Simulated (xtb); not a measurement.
Here is a job for xtb.
```
$ xtb mol.xyz --gfn 1 --json

# file mol.xyz
6

Cl     2.10328556     0.36099099     0.01830268
C      0.55226406    -0.36482497    -0.00124048
C     -0.55226406     0.36482497     0.00124048
Cl    -2.10328556    -0.36099099    -0.01830268
H      0.55829032    -1.44326218    -0.01538865
H     -0.55829032     1.44326218     0.01538865
```

Q: What does this run give for the HOMO-LUMO gap, total energy, partial charges in atom order?

A: 
| Property | Result |
|---|---|
| HOMO-LUMO gap | 4.35 eV |
| total energy | -27.544480 Ry |
| partial charges in atom order | Cl1 -0.10, C2 0.05, C3 0.05, Cl4 -0.10, H5 0.04, H6 0.04 |
